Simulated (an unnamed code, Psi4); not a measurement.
Interaction energy of C2H6Mg ··· CO (SMILES [CH3][Mg][CH3] and [C-]#[O+]), singlet. Monomers: optimised at B3LYP-D3(BJ) (def2-TZVP), held rigid. Orientation: lowest of the rigid-body minima from ten starts at GFN2-xTB (searched outside a hard wall at short contacts). The monomers approach along the line of their centres of mass (distance R); nothing else relaxes. The shortest distances reach bonding range, where SAPT0 and rigid monomers are unreliable.

Computed with: SAPT0/jun-cc-pVDZ, frozen core (Psi4); PBE/def2-TZVP, counterpoise-corrected (Psi4); wB97X-D/def2-TZVP, counterpoise-corrected (Psi4); MP2/aug-cc-pVTZ = DF-MP2/aug-cc-pVTZ, frozen core, counterpoise-corrected (Psi4); CCSD(T)/aug-cc-pVDZ = CCSD(T) on RHF/aug-cc-pVDZ, frozen core, counterpoise-corrected run with the unnamed code.

Cost and agreement with CCSD(T)/aug-cc-pVDZ over the 10 points of the scan, with CCSD(T)/aug-cc-pVDZ as yardstick. Costs are rough ratios of core time within Psi4 on shared cores, each with its mean field (Kohn-Sham runs search longer for lower solutions than correlated ones do); the miss is the largest difference from CCSD(T) of the interaction energy, in kcal/mol.

### Question
Which is the cheapest of these levels that stays within 3.4 kcal/mol of CCSD(T)/aug-cc-pVDZ?

### Answer
SAPT0/jun-cc-pVDZ.

```
level              relative cost  largest difference
-----------------  -------------  ------------------
SAPT0/jun-cc-pVDZ              1                0.95
PBE/def2-TZVP                  4                7.27
wB97X-D/def2-TZVP              4                3.87
MP2/aug-cc-pVTZ                4                2.87
```

Costs within a factor of two of each other count as equal.
